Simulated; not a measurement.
Reactions of `C[CH2][ZnH]`.

Isolated molecules relaxed with PBE0-D4/def2-TZVP; ΔE leaves out vibrations. CCSD(T)/CBS is the MP2 limit (def2-TZVPP, def2-QZVPP) plus CCSD(T) − MP2 in def2-TZVPP, frozen cores. This one scheme is used for every species. Scalar relativity is left out up to krypton. Each species was taken in one conformer, which may not be the lowest. Close contacts that the SMILES don't draw, and that count in the energies: Zn···N 2.48 Å in `NC[CH2][ZnH]`.

Question: Order these by ΔE at CCSD(T)/CBS, lowest first. (Estimate.)
A. `C[CH2][ZnH]` + `O[SiH](F)F` → `C[Si](O)(F)F` + `[CH3][ZnH]`
B. `C[CH2][ZnH]` + `COCO` → `COCOC` + `[CH3][ZnH]`
C. `C[CH2][ZnH]` + `SS` → `CCSS` + `[ZnH2]`
D. `C[CH2][ZnH]` + silanol → `[SiH3][O][ZnH]` + ethane
E. `C[CH2][ZnH]` + CH₃NH₂ → `NC[CH2][ZnH]` + CH₄
F. `C[CH2][ZnH]` + `N=CO` → `O/C=[N]/[ZnH]` + ethane
G. `C[CH2][ZnH]` + `OC(=S)S` → `CCOC(=S)S` + `[ZnH2]`

Answer: D (-112.1 kJ/mol), A (-77.3 kJ/mol), F (-61.5 kJ/mol), E (-38.5 kJ/mol), C (+1.2 kJ/mol), B (+22.1 kJ/mol), G (+59.1 kJ/mol).

Largest T1 diagnostic: 0.017, for `OC(=S)S`.

Wall times of runs on species here: PBE0-D4/def2-TZVP vibrational analysis (17 runs), 1.7 s to 3.1 min each. They ran on 2 to 4 threads of various AMD EPYC, Arm Neoverse and Intel Xeon processors (where recorded). Some shared hosts; development build.
